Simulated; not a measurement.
Reactions of C3H6BClO2, SMILES `CB(Cl)OC(C)=O`.

Gas-phase electronic energies from the program, PBE0-D4/def2-TZVP geometries. CCSD(T)/CBS adds triple-zeta CCSD(T) − MP2 to the extrapolated MP2 energy (def2 sets, frozen cores). This one scheme is used for every species, atoms too. Double bonds are as drawn, so ΔE can hold a change between cis and trans. Open shells (•) are unrestricted, without spin–orbit coupling. Spin–orbit coupling would lower the free atoms: a little for B, C, Cl, O. For Br outer-core shells are correlated without core-valence functions, so the limit isn't a true one: a few kJ/mol of doubt a bond, and 10 to 20 or more in all where bonds break to atoms. Scalar relativity is left out up to krypton. Each species was taken in one conformer, which may not be the lowest. Close contacts that the SMILES don't draw, and that count in the energies: O···B 1.75 Å in `BC(C)=O`.

Order these by ΔE at CCSD(T)/CBS, lowest first. (Estimate.)
A. `CB(Cl)OC(C)=O` + `N/C=C/[SiH3]` → `C/C([SiH3])=C\N` + `CC(=O)OBCl`
B. `CB(Cl)OC(C)=O` → B• + 3 C• + Cl• + 6 H• + 2 O•
C. `CB(Cl)OC(C)=O` + `F/C=C(\F)Br` → `CB(F)OC(C)=O` + `F/C=C(/Cl)Br`
D. `CB(Cl)OC(C)=O` + H₂ → `CBOC(C)=O` + HCl
E. `CB(Cl)OC(C)=O` + H–F → `CB(F)OC(C)=O` + HCl
F. `CB(Cl)OC(C)=O` + H₂ → `CC(=O)OBCl` + CH₄
G. `CB(Cl)OC(C)=O` + `BC(C)=O` → `BB(C)Cl` + `CC(=O)OC(C)=O`

C (-85.3 kJ/mol), E (-56.2 kJ/mol), F (-16.0 kJ/mol), A (+48.2 kJ/mol), D (+70.5 kJ/mol), G (+139.7 kJ/mol), B (+5513.4 kJ/mol).

Largest T1 diagnostic: 0.017, for `BC(C)=O`.

Wall times of runs on species here (2 to 14 atoms): PBE0-D4/def2-TZVP relaxation (15 runs), 0.15 to 63 s each on 2 to 4 threads, plus one NVIDIA H100 GPU for 3 of the runs; PBE0-D4/def2-TZVP vibrational analysis (11 runs), 0.15 s to 2.4 min each on 2 to 4 threads, plus one NVIDIA H100 GPU for one of the runs. They ran on various AMD EPYC, Arm Neoverse and Intel Xeon processors (where recorded). Some hosts and some GPUs were shared, and the program was a development build.
